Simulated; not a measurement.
`C[SiH](C)[AlH][NH2]` + `BS` → `B[S][AlH][NH2]` + `C[SiH2]C`  (cleavage of the Al–Si bond)

Isolated molecules relaxed with PBE0-D4/def2-TZVP; ΔE leaves out vibrations. CCSD(T)/CBS adds triple-zeta CCSD(T) − MP2 to the extrapolated MP2 energy (def2 sets, frozen cores). This one scheme is used for every species. Each species was taken in one conformer, which may not be the lowest.

```csv
level,ΔE (kJ/mol)
SCS-MP2/def2-TZVPP,-114.0
CCSD/def2-TZVPP,-106.9
HF/def2-QZVPP,-120.8
HF/CBS(def2),-120.9
```

Problem. What does CCSD(T)/CBS give? (Estimate.)

Solution. The program gave: -108.9 kJ/mol. The listed levels differ from it by -5.1, 2.0, -11.9, -12.0 kJ/mol.

Largest T1 diagnostic among the species: 0.015.

From PBE to PBE0 (25 % exact exchange), in def2-TZVPP and without D4, ΔE moves by −7.2 kJ/mol. In def2-TZVPP, CCSD(T) changes the Hartree–Fock value by +14.4 kJ/mol (the triples alone add +1.2 kJ/mol) and MP2 changes it by +3.8 kJ/mol.

CCSD(T)/CBS has its own doubt, a few kJ/mol and more with outer-core shells, so smaller differences from it don't rank the levels.

Wall times of runs on species here (5 to 15 atoms): PBE0-D4/def2-TZVPP single point (4 runs), 0.55 to 4.7 s each on 2 to 4 threads; PBE0-D4/def2-TZVP vibrational analysis (3 runs), 8 s to 2 min each on 2 threads. They ran on various AMD EPYC and Arm Neoverse processors (where recorded). Some hosts were shared, and the program was a development build.
